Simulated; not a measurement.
`B[SiH](Cl)Br` + `C=CSC` → `C[SiH](Cl)Br` + `BSC=C`  (formal exchange of groups at the Si–B bond)

Isolated molecules relaxed with PBE0-D4/def2-TZVP; ΔE leaves out vibrations. CBS: MP2 limit from def2 TZ/QZ plus the TZ coupled-cluster correction, frozen cores. Functionals use def2-TZVPP. B3LYP here is the variant with VWN-RPA as its local correlation; programs differ in this. For Br outer-core shells are correlated without core-valence functions, which leaves a few kJ/mol of doubt a bond. Scalar relativity is left out up to krypton. Each species was taken in one conformer, which may not be the lowest. Close contacts that the SMILES don't draw, and that count in the energies: Br···B 2.50 Å in `B[SiH](Cl)Br`.

(1) Is it downhill or uphill in electronic energy at CCSD(T)/CBS, and by how much? (An estimate is asked.)

(2) What do these levels give: LDA (SPW92), B3LYP-D4, PBE, r2SCAN, CCSD(T)/def2-SVP, SCS-MP2/def2-TZVPP? (Estimate.)

Largest T1 diagnostic among the species: 0.014.

Answers

(1) Computed: Downhill: ΔE = -45.3 kcal/mol.

(2) The calculation gave: LDA (SPW92) -40.6, B3LYP-D4 -44.3, PBE -40.6, r2SCAN -43.9, CCSD(T)/def2-SVP -47.2, SCS-MP2/def2-TZVPP -46.4 kcal/mol.

At CCSD(T), def2-SVP lies −1.9 kcal/mol from the extrapolated value and def2-TZVPP +0.1 kcal/mol. From r2SCAN to r2SCAN0 (25 % exact exchange), in def2-TZVPP and without D4, ΔE moves by −1.1 kcal/mol.

Wall-clock times of runs on species here (7 to 10 atoms): PBE0-D4/def2-TZVPP single point (4 runs), 2.4 to 3.7 s each; B3LYP-D4/def2-TZVPP single point (4 runs), 3.5 to 6 s each; PBE0-D4/def2-TZVP relaxation (4 runs), 18 to 62 s each; PBE0-D4/def2-TZVP vibrational analysis (4 runs), 94 s to 3 min each. They ran on 2 to 4 threads of various AMD EPYC, Arm Neoverse and Intel Xeon processors (where recorded). Some hosts were shared, and the program was a development build.
